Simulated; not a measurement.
A set of 12 reactions (substitution), with CCSD(T)/CBS values in kJ/mol:

```
                                                                  reaction     ΔE
                             `BCB(C)C` + `C=C(O)Cl` → `C=C(Cl)OC` + `BCBC`   93.9
                                       `[SeH]C1CO1` + HI → `IC1CO1` + H₂Se   -4.5
                `[CH3][AlH][C]1(O)BC1` + H–F → `OC1(F)BC1` + `[CH3][AlH2]`   86.6
                                         `C=C(F)S` + H₂S → `C=C(S)S` + H–F  -43.6
                        `CC1COC1` + `[OH][GeH3]` → `C[O][GeH3]` + `C1COC1`   64.0
                                           `CNCOC` + NH₃ → `COCN` + CH₃NH₂   15.1
`CC(F)F` + `[OH][Hf]([Cl])([Cl])[Cl]` → `C[O][Hf]([Cl])([Cl])[Cl]` + `FCF`   70.9
                                 `BCN=C` + `O[SiH3]` → `C=NCO[SiH3]` + BH₃   73.8
                 `C/N=C(/O)Cl` + `F[SiH](S)S` → `CS[SiH](F)S` + `N=C(O)Cl`  -14.5
                                  `C=C(F)BCl` + CH₃SH → `C=C(F)SC` + `BCl`   57.1
                                  `CCCCNC(C)C` + HBr → `CCCBr` + `CNC(C)C`    6.4
                                  `OCB(O)O` + `C[SeH]` → `C[Se]CO` + `OBO`   33.1
```

Isolated molecules relaxed with PBE0-D4/def2-TZVP; ΔE leaves out vibrations. CBS: MP2 limit from def2 TZ/QZ plus the TZ coupled-cluster correction, frozen cores. This one scheme is used for every species. Functionals use def2-TZVPP. B3LYP here is the variant with VWN-RPA as its local correlation; programs differ in this. Elements past krypton have def2 core potentials. For Br, Ge, Hf, I, Se outer-core shells are correlated without core-valence functions, which leaves a few kJ/mol of doubt a bond. Scalar relativity is left out up to krypton. One conformer a species, not always the lowest.

(1) Give the mean, mean absolute and largest difference (level minus CCSD(T)/CBS, kJ/mol) for: PBE-D4, r2SCAN-D4, PBE0-D4, B3LYP-D4, ωB97X-V, ωB97M-V, B2PLYP, PBE, B3LYP, CCSD/def2-TZVPP, CCSD(T)/def2-TZVPP, HF/def2-QZVPP, MP2/def2-QZVPP, SCS-MP2/def2-QZVPP. (Best estimate.)

The largest T1 diagnostic in the set is 0.014, for `[CH3][AlH][C]1(O)BC1` (customary mark 0.02).

CCSD(T)/CBS is a level of theory with its own doubt, and the functionals carry their triple-zeta basis error, so these figures describe this set and don't rank the functionals.

Results:

(1) Computed: 
| level | mean | mean absolute | largest |
| --- | --- | --- | --- |
| PBE-D4 | -0.8 | 3.5 | 11.0 |
| r2SCAN-D4 | 0.4 | 3.3 | 17.4 |
| PBE0-D4 | 0.4 | 2.9 | 9.6 |
| B3LYP-D4 | -3.0 | 6.0 | -20.6 |
| ωB97X-V | -1.6 | 6.7 | -27.1 |
| ωB97M-V | 0.8 | 4.4 | 17.5 |
| B2PLYP | -2.3 | 5.6 | -19.1 |
| PBE | -1.1 | 5.7 | 17.2 |
| B3LYP | -3.3 | 9.2 | -32.6 |
| CCSD/def2-TZVPP | -0.1 | 5.3 | -16.7 |
| CCSD(T)/def2-TZVPP | -0.1 | 3.4 | 7.4 |
| HF/def2-QZVPP | -6.2 | 16.0 | -65.6 |
| MP2/def2-QZVPP | 0.2 | 4.2 | -12.9 |
| SCS-MP2/def2-QZVPP | -2.4 | 2.6 | -5.6 |

Wall times of runs on species here (2 to 25 atoms): PBE-D4/def2-TZVPP single point (47 runs), 0.2 to 10 s each on 2 to 4 threads, plus one NVIDIA H100 GPU for one of the runs; B3LYP-D4/def2-TZVPP single point (47 runs), 0.25 to 19 s each on 2 to 4 threads, plus one NVIDIA H100 GPU for one of the runs; wB97X-V/def2-TZVPP single point (47 runs), 0.4 to 27 s each on 2 to 4 threads, plus one NVIDIA H100 GPU for one of the runs; CCSD(T)/def2-QZVPP single point (14 runs), 0.75 s to 6.2 min each on 2 to 4 threads, plus one NVIDIA H100 GPU for 2 of the runs; PBE0-D4/def2-TZVP relaxation (47 runs), 0.6 s to 4.6 min each on 2 to 4 threads, plus one NVIDIA H100 GPU for 2 of the runs; PBE0-D4/def2-TZVP vibrational analysis (35 runs), 1.2 s to 3.5 min each on 2 to 4 threads. They ran on various AMD EPYC, Arm Neoverse and Intel Xeon processors (where recorded). Some hosts and some GPUs were shared, and the program was a development build.
